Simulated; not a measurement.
The gradient vanishes at this geometry of C3H4Cl (point group Cs).

```xyz
8

C      0.0658     0.2585    -0.5288
C      1.3561     0.1284    -0.4962
Cl     2.1759    -0.6244     0.8660
C     -1.1630    -0.0007     0.2067
H      2.0421     0.4529    -1.2671
H     -1.1489     0.5104     1.1751
H     -2.0413     0.3488    -0.3423
H     -1.2867    -1.0738     0.3866
```
Charge 0, spin multiplicity 2.

Question: Is this stationary point a minimum or a saddle point for PBE0-D3(BJ)/def2-TZVP, unrestricted? Give the evidence from the Hessian.

Answer: First-order saddle, 105i cm⁻¹. Harmonic wavenumbers (cm⁻¹): 105i, 135, 384, 515, 687, 759, 950, 996, 1017, 1226, 1386, 1444, 1459, 1783, 3028, 3098, 3106, 3221. The lowest imaginary mode moves mainly H7, H6, H8. Stepping along it and relaxing lowers the energy by 0.62 kcal/mol: the bonds are kept (that point against this one: another conformation, C–C–C–H torsions 0/120/180° against 60/180°), and the point group is then Cs (minimum). The finite-difference Hessian keeps the D3 coordination weights fixed. A different constitutional isomer, the 2-chloroallyl radical (CH2–CCl–CH2; C2v), lies 19.3 kcal/mol lower than that final point. At the final point <S²> = 0.76.
